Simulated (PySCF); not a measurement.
Choosing a molecule for a target property.

All species are isolated and taken at one optimised geometry (atoms past krypton carry core potentials, spin–orbit coupling is left out). Electronic properties by PySCF.

Dipoles, sizes and rotational constants follow the conformer. The torsions of the flexible species, by atom-mapped SMILES:
- `[CH3:1][C:2](=[O:3])[NH:4][SiH2:5][GeH2:6][GeH3:7]`: C1–C2–N4–Si5 178°, C2–N4–Si5–Ge6 -47°, N4–Si5–Ge6–Ge7 -20°
- `[N:1]#[C:2][Si@@H:3]1[CH2:4][C@H:5]1[CH:6]1[CH2:7][CH2:8]1`: C4–C5–C6–C7 -98°
- `[CH3:1][CH2:2][B:3]([F:4])[F:5]`: C1–C2–B3–F4 -10°

The conformers of `N#CC[C@@H]1C=CC[SiH2]1` aren't listed.

Question: Wanted: static isotropic polarisability above 120 au (CAM-B3LYP/def2-SVPD) and HOMO–LUMO gap below 9.4 eV (CAM-B3LYP/def2-SVPD), at PBE0-D3(BJ)/def2-SVP geometries. Which candidate meets both?
A. `[H][In]([H])([H])<-[n]1ccccc1`
B. `CCB(F)F`
C. `CC(=O)N[SiH2][GeH2][GeH3]`
D. `N#CC[C@@H]1C=CC[SiH2]1`
E. `N#C[Si@@H]1C[C@H]1C1CC1`

Answer: C. Computed values:
```csv
species,static isotropic polarisability,HOMO–LUMO gap
CCB(F)F,39.1 au,11.80 eV
N#CC[C@@H]1C=CC[SiH2]1,96.9 au,9.65 eV
N#C[Si@@H]1C[C@H]1C1CC1,99.6 au,8.48 eV
[H][In]([H])([H])<-[n]1ccccc1,106.4 au,7.62 eV
CC(=O)N[SiH2][GeH2][GeH3],129.4 au,9.09 eV
```

Cost: 5 timed runs behind this (TDDFT CAM-B3LYP/def2-SVPD; inputs of 10 to 18 atoms) needed 43 s to 23 min of wall time each (median 4.6 min), on one thread of various Arm Neoverse and Intel Xeon processors. The hosts were shared with other jobs.
